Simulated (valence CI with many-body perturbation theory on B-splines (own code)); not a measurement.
**Run record, Og LXXX**

Calculated by relativistic CI+MBPT: three valence electrons over a frozen Dirac-Fock core [Kr], radial functions for each j: 7 s, 5 p, 5 d, 5 f, with the one-electron correlation potential Σ1 (screened to all orders), the two-electron term Σ2, the three-electron term Σ3, Breit, model QED; selected single and double excitations, second order for the rest, scaled by the run's own slope (own B-spline code, finite nucleus).

Command, and the settings that its task file holds:

```sh
python run_cv.py task.json out
```

```
atom Og  Z=118  mass_number=295  rms_radius_fm=6.1352
core [Kr]
valence 4d3
avg = 1
basis = S
breit = 1
cap = 10000
capref = 1200
cscale = 1
de = 0.0
dress = 0
eps = 2e-08
extrap = 1
h = 0.27
hh = 1
l2 = 3
lcore = 6
maxit = 60
n2 = 5
natural = 1
nlev = 21
nno = [4, 2, 3, 3, 0]
nroot = 26
nsp = [3, 3, 2, 2, 0]
pt2 = 1
qed = 1
rpa = 1
s1 = 1
s2 = 1
s3 = 1
screen = 1
tol = 2e-05
whole = 1
```

It took 31 s on 1 thread of Arm Neoverse V2, with other jobs on the host.

Log. The first blocks belong to the next ion, which gives the ionisation energy. Fields: 2J, parity (1 odd), roots, reference size, generating configurations, candidates as configurations/state functions, variational space P, stored matrix elements, Davidson steps; e2 is the range of second-order energies in hartree. The first line gives the box (bohr), its intervals, the orbitals and the steps of their self-consistent field. Window is the range of levels sought, series limit the energy at which the first omitted orbital would enter, core excitation an estimate of the first excitation out of the core, left out the lowest levels not solved, and shifts from estimates the range by which levels moved from their first estimate, all in cm⁻¹.

```
rmax 1.9 intervals 55 orbitals 37 references ['4d3', '4d2 4f', '4d 4f2', '4f3', '4d2 5s'] scf 2 t 0.9
2J=4 par=0 roots 2 ref 42 generators 2 cand 253/253 P 263/263 nnz 0 it 0
2J=4 par=0 roots 2 ref 42 generators 3 cand 32/32 P 284/284 nnz 0 it 0
   second order: generators 5 cand 11/11 e2 -0.00000 -0.00000
2J=0 par=0 roots 2 ref 17 generators 3 cand 101/101 P 112/112 nnz 0 it 0
2J=0 par=0 roots 2 ref 17 generators 4 cand 6/6 P 115/115 nnz 0 it 0
   second order: generators 4 cand 3/3 e2 -0.00000 -0.00000
reference levels 461, estimated 7, window 1839495 1/cm; series limit 31293135, core excitation 2750130
2J=3 par=0 roots 2 ref 43 generators 2 cand 354/879 P 473/1132 nnz 0 it 0
2J=3 par=0 roots 2 ref 43 generators 5 cand 774/1863 P 574/1409 nnz 0 it 4
   second order: generators 6 cand 673/1586 e2 -0.00000 -0.00000
2J=5 par=0 roots 2 ref 51 generators 2 cand 375/1019 P 431/1230 nnz 0 it 0
2J=5 par=0 roots 2 ref 51 generators 5 cand 850/2334 P 558/1616 nnz 0 it 4
   second order: generators 6 cand 723/1948 e2 -0.00000 -0.00000
2J=9 par=0 roots 1 ref 41 generators 1 cand 282/686 P 353/834 nnz 0 it 0
2J=9 par=0 roots 1 ref 41 generators 3 cand 746/1857 P 427/1036 nnz 0 it 0
   second order: generators 4 cand 672/1655 e2 -0.00000 -0.00000
2J=7 par=0 roots 1 ref 48 generators 2 cand 349/970 P 411/1064 nnz 0 it 0
2J=7 par=0 roots 1 ref 48 generators 3 cand 819/2311 P 518/1399 nnz 0 it 4
   second order: generators 5 cand 712/1976 e2 -0.00000 -0.00000
2J=1 par=0 roots 1 ref 24 generators 1 cand 308/485 P 426/676 nnz 0 it 0
2J=1 par=0 roots 1 ref 24 generators 2 cand 661/1038 P 522/838 nnz 0 it 0
   second order: generators 5 cand 565/876 e2 -0.00000 -0.00000
left out: unestimated 3290968, estimated none, shifts from estimates -1 to 0
operators 2.2
```

The Davidson iterations converged.

No measured spectrum was set against this ion. As an estimate, large intervals hold to a few tenths of a per cent, small ones and those within an open d or f shell to about a per cent. Only levels of the ground parity were solved; by the run's estimate the other parity begins above the list, which can be wrong where configurations are misplaced. The start configuration was taken from a lighter ion of the sequence.

```yaml
Valence_energy: -740.4638 hartree
Ionisation_energy: 6603.6 eV
Reference_configurations_for_the_orbitals: 4d3, 4d2 4f, 4d 4f2, 4f3, 4d2 5s
Radial_orbitals: 37
Box_radius: 1.867 bohr
Largest_variational_space: 1616
Lowest_levels: (4d3/2^3) J=3/2 0, (4d3/2^2 4d5/2) J=5/2 [a] 1620500, (4d3/2^2 4d5/2) J=3/2 1652400, (4d3/2^2 4d5/2) J=9/2 1681200, (4d3/2^2 4d5/2) J=7/2 1687500, (4d3/2^2 4d5/2) J=1/2 1687600, (4d3/2^2 4d5/2) J=5/2 [b] 1839500 cm⁻¹
```

Levels are named by their leading jj configuration (3d3/2^4 stands for four electrons in 3d with j = 3/2), which in mixed levels can hold well under half, so a name can repeat and another be missing. Letters in brackets count levels of one name in rising energy.
